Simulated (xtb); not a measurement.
xtb input (GFN1-xTB):

```bash
xtb mol.xyz --gfn 1 --opt tight --chrg 0 --uhf 0
```
mol.xyz:
```
2

K     -0.00000000    -0.00000000    -1.27568738
Cl     0.00000000     0.00000000     1.42576825
```

Output:

```
           -------------------------------------------------
          |                Calculation Setup                |
           -------------------------------------------------

           -------------------------------------------------
          |                 G F N 1 - x T B                 |
           -------------------------------------------------

        Reference                      10.1021/acs.jctc.7b00118
      * Hamiltonian:
        H0-scaling (s, p, d)           1.850000    2.250000    2.000000
        zeta-weighting                 0.000000
      * Dispersion:
        s8                             2.400000
        a1                             0.630000
        a2                             5.000000
        s9                             0.000000
      * Repulsion:
        kExp                           1.500000
        rExp                           1.000000
      * Coulomb:
        alpha                          2.000000
        third order                    atomic
        anisotropic                    false
      * Halogen bond correction:
        rad-scale                      1.300000
        damping                        0.440000

          ...................................................
          :                      SETUP                      :
          :.................................................:
          :  # basis functions                  14          :
          :  # atomic orbitals                  13          :
          :  # shells                            5          :
          :  # electrons                         8          :
          :  # halogen bonds                     0          :
          :  max. iterations                   250          :
          :  Hamiltonian                  GFN1-xTB          :
          :  restarted?                      false          :
          :  GBSA solvation                  false          :
          :  PC potential                    false          :
          :  electronic temp.          300.0000000     K    :
          :  accuracy                    1.0000000          :
          :  -> integral cutoff          0.2500000E+02      :
          :  -> integral neglect         0.1000000E-07      :
          :  -> SCF convergence          0.1000000E-05 Eh   :
          :  -> wf. convergence          0.2000000E-04 e    :
          :  Broyden damping             0.4000000          :
          :  net charge                          0          :
          :  unpaired electrons                  0          :
          ...................................................

 iter      E             dE          RMSdq      gap      omega  full diag
   1     -4.6315227 -0.463152E+01  0.431E+00    4.77       0.0  T
   2     -4.6322773 -0.754590E-03  0.257E+00    5.03       1.0  T
   3     -4.6324498 -0.172548E-03  0.227E-01    5.29       1.0  T
   4     -4.6324639 -0.140499E-04  0.270E-02    5.23       2.6  T
   5     -4.6324641 -0.247302E-06  0.342E-04    5.22     207.0  T
   6     -4.6324641 -0.103118E-11  0.425E-05    5.22    1662.6  T
   7     -4.6324641 -0.389022E-12  0.667E-08    5.22  100000.0  T
[...]
         7                         -0.1532499              -4.1701
         8                          0.0006514               0.0177
         9                          0.0382411               1.0406
       ...                                ...                  ...
        13                          0.0399611               1.0874
      -------------------------------------------------------------
                  HL-Gap            0.1970856 Eh            5.3630 eV
             Fermi-level           -0.3352087 Eh           -9.1215 eV

 SCC (total)                   0 d,  0 h,  0 min,  0.002 sec
 SCC setup                      ...        0 min,  0.000 sec (  3.994%)
 Dispersion                     ...        0 min,  0.000 sec (  0.860%)
 classical contributions        ...        0 min,  0.000 sec (  0.362%)
 integral evaluation            ...        0 min,  0.001 sec ( 43.006%)
 iterations                     ...        0 min,  0.000 sec ( 12.900%)
 molecular gradient             ...        0 min,  0.001 sec ( 33.698%)
 printout                       ...        0 min,  0.000 sec (  4.394%)

         :::::::::::::::::::::::::::::::::::::::::::::::::::::
         ::                     SUMMARY                     ::
         :::::::::::::::::::::::::::::::::::::::::::::::::::::
         :: total energy              -4.632186985980 Eh    ::
         :: gradient norm              0.000000178214 Eh/a0 ::
         :: HOMO-LUMO gap              5.362972881241 eV    ::
         ::.................................................::
         :: SCC energy                -4.636925906058 Eh    ::
         :: -> electrostatic           0.027122014457 Eh    ::
         :: repulsion energy           0.005001661232 Eh    ::
         :: dispersion energy         -0.000262741154 Eh    ::
         :: halogen bond corr.         0.000000000000 Eh    ::
         :: add. restraining           0.000000000000 Eh    ::
         :: total charge              -0.000000000000 e     ::
         :::::::::::::::::::::::::::::::::::::::::::::::::::::

           -------------------------------------------------
          |                Property Printout                |
           -------------------------------------------------

    * Orbital Energies and Occupations

         #    Occupation            Energy/Eh            Energy/eV
      -------------------------------------------------------------
         1        2.0000           -0.8350503             -22.7229
         2        2.0000           -0.4368553             -11.8874
         3        2.0000           -0.4368553             -11.8874
         4        2.0000           -0.4337515             -11.8030 (HOMO)
         5                         -0.2366659              -6.4400 (LUMO)
         6                         -0.1532499              -4.1701
         7                         -0.1532499              -4.1701
         8                          0.0006514               0.0177
         9                          0.0382411               1.0406
        10                          0.0382411               1.0406
        11                          0.0396235               1.0782
        12                          0.0396235               1.0782
        13                          0.0399611               1.0874
      -------------------------------------------------------------
                  HL-Gap            0.1970856 Eh            5.3630 eV
             Fermi-level           -0.3352087 Eh           -9.1215 eV

  Mulliken/CM5 charges         n(s)   n(p)   n(d)
     1K     0.70361  0.87577   0.046  0.250  0.000
     2Cl   -0.70361 -0.87577   1.879  5.825 -0.000

Wiberg/Mayer (AO) data.
largest (>0.10) Wiberg bond orders for each atom

 ---------------------------------------------------------------------------
     #   Z sym  total        # sym  WBO       # sym  WBO       # sym  WBO
 ---------------------------------------------------------------------------
     1  19 K    0.562 --     2 Cl   0.562
     2  17 Cl   0.562 --     1 K    0.562
 ---------------------------------------------------------------------------

Topologies differ in total number of bonds
Writing topology from bond orders to xtbtopo.mol

 dipole moment from electron density (au)
     X       Y       Z
   0.0000  -0.0000  -4.1965  total (Debye):   10.666

           -------------------------------------------------
          |                Geometry Summary                 |
           -------------------------------------------------

      molecular mass/u    :       74.5512385
   center of mass at/Å    :        0.0000000       0.0000000       0.0125485
  moments of inertia/u·Å² :        0.4305295E-48   0.1214764E+03   0.1214764E+03
rotational constants/cm⁻¹ :        0.3915558E+50   0.1387729E+00   0.1387729E+00

 * 1 selected distances

     #   Z          #   Z                                           value/Å
     0   0          0   0                                         0.0000000 (max)

 * 0 distinct bonds (by element types)

   Z      Z             #   av. dist./Å        max./Å        min./Å

optimized geometry written to: xtbopt.xyz

           -------------------------------------------------
          | TOTAL ENERGY               -4.632186985980 Eh   |
          | GRADIENT NORM               0.000000178214 Eh/α |
          | HOMO-LUMO GAP               5.362972881241 eV   |
           -------------------------------------------------
Note: The following floating-point exceptions are signalling: IEEE_DENORMAL
normal termination of xtb

------------------------------------------------------------------------
------------------------------------------------------------------------
 total:
 SCF:
 ANC optimizer:
```
